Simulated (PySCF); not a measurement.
Al(F)2(Me)(SH2) (CH5AlF2S), SMILES S.[CH3][Al]([F])[F] (of its parts, which are bonded in the computed structure), neutral, multiplicity 1.

Geometry optimised at B3LYP-D3(BJ)/def2-SVP. The structure was generated by enumeration; whether it is a known compound was not checked.

All values below come from PBE/def2-TZVP (PySCF).

Symmetry labels are those of the subgroup Cs that the program uses (full group Cs).

Computed valence orbital energies around the gap with their symmetry:
```csv
orbital,symmetry,energy (eV)
HOMO−7,A',-9.62
HOMO−6,A",-9.37
HOMO−5,A',-9.20
HOMO−4,A',-9.08
HOMO−3,A",-8.68
HOMO−2,A",-8.41
HOMO−1,A',-8.06
HOMO,A',-7.01
LUMO,A",-1.70
LUMO+1,A',-1.06
LUMO+2,A',-0.06
LUMO+3,A',0.47
```
